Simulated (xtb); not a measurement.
H6B2, singlet, geometry from GFN2-xTB. Base run: GFN0-xTB run with xtb 6.7.1.

Geometry (Å):
```xyz
8

B      0.9041     0.0001    -0.0013
B     -0.9041    -0.0001     0.0013
H     -0.0002     0.9505    -0.0099
H      1.5116     0.0107     1.0035
H      1.5087    -0.0103    -1.0078
H      0.0002    -0.9505     0.0099
H     -1.5087     0.0103     1.0078
H     -1.5116    -0.0107    -1.0035
```
Charge 0, spin multiplicity 1.
All else is at xtb's defaults.
Base energy -5.98600 Eh.

Each row names what was changed in the base input (with any setting that the change needs).

| change | ΔE vs base (kcal/mol) | HOMO-LUMO gap (eV) |
|---|---|---|
| base | 0.000 | 7.11 |
| acc = 0.0001 | 0.000 | 7.11 |
| acc = 0.1 | 0.000 | 7.11 |
| etemp = 5000 | -0.016 | 7.11 |
| acc = 30 | 0.000 | 7.11 |
